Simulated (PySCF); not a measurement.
## Ac⁵⁸⁺: fine-structure interval

Ac⁵⁸⁺ [Ar] 3d10 4s2 4p1 [4p1/2^1, M_J = 1/2] → Ac⁵⁸⁺ [Ar] 3d10 4s2 4p1 [4p3/2^1, M_J = 3/2], as a difference of total energies. Calculation: PySCF 2.14, in an even-tempered Gaussian basis (16 s from 9.9 bohr⁻², ratio 2.8; 13 p from 13 bohr⁻², ratio 2.8; 8 d from 23 bohr⁻², ratio 2.8; 4 f from 52 bohr⁻², ratio 3); the two-component X2C-1e Hamiltonian. Correlated levels: [Ne] frozen; the 72 highest virtual spinors dropped. "Screened" scales the spin-orbit matrix elements by Boettger's factors to mimic the two-electron term; Breit and QED terms are absent.

```csv
method,fine-structure interval (cm⁻¹)
GHF (screened spin-orbit),2112800
GMP2 (screened spin-orbit),2109200
GHF (bare spin-orbit),2170000
```
